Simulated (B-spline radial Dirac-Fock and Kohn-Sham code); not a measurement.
# How the binding energies of Th⁶⁹⁺ add up

System: the Th⁶⁹⁺ ion in the configuration [Ar] 3d3; nuclear rms radius 5.7848 fm (A = 232).

Input file task.json (cfg lists n, l and occupation; rrms is the nuclear radius in fm):

```json
{"items": [{
  "Z": 90,
  "q": 69,
  "cfg": [[1, 0, 2], [2, 0, 2], [2, 1, 6], [3, 0, 2], [3, 1, 6], [3, 2, 3]],
  "A": 232,
  "rrms": 5.7848,
  "do": ["binding"]
}]}
```

Command: `python xray_run.py task.json out`

Method: Dirac-Fock (average of configuration) total-energy differences with a finite nucleus, the Breit interaction including its frequency dependence, and self-energy and vacuum-polarisation corrections. Computed with a radial atomic solver. No correlation. Energies are counted from the vacuum level.

All terms are in eV, carry their sign (relaxation lowers the binding energy) and add up to the binding energy; ⟨r⟩ is the mean radius of the orbital in the initial state.

```csv
subshell,−ε (Koopmans),relaxation,Gaunt,retardation,QED,binding energy,⟨r⟩ (bohr)
1s,115889.7,-45.29,-493.17,47.45,-237.25,115161.4,0.014
2s,25931.1,-12.32,-59.77,4.46,-39.38,25824.1,0.058
2p1/2,25194.2,-16.10,-97.44,8.43,-2.94,25086.1,0.047
2p3/2,21711.7,-12.41,-61.59,13.99,-5.27,21646.4,0.057
3s,9952.3,-1.71,-14.44,1.38,-10.32,9927.3,0.145
3p1/2,9644.2,-2.18,-23.37,2.18,-1.22,9619.6,0.136
3p3/2,8746.6,-1.61,-15.06,3.86,-1.72,8732.1,0.151
3d,8256.5,-2.21,-8.46,1.57,0.19,8247.6,0.133
```

For the deepest level, K (1s), the Breit terms make up -0.387 % of the binding energy, QED -0.206 % and orbital relaxation -0.039 %.

Spin-orbit splittings: 2p 3439.7 eV, 3p 887.6 eV.

Going to the tabulated ground configuration of the next ion removes an electron from M4,5 (3d), computed at 8247.6 eV. NIST lists 8350 ± 50 eV as the ionisation energy of this species (theoretical), +102.41 eV from the computed value. Where a p, d or f shell is open in either ion the computed value averages over both j values and all terms, while the table refers to the lowest levels; that difference holds spin-orbit splitting (largest in heavy or highly charged ions), term energies where several electrons share open shells, and correlation, and it can reach 10 % or more.
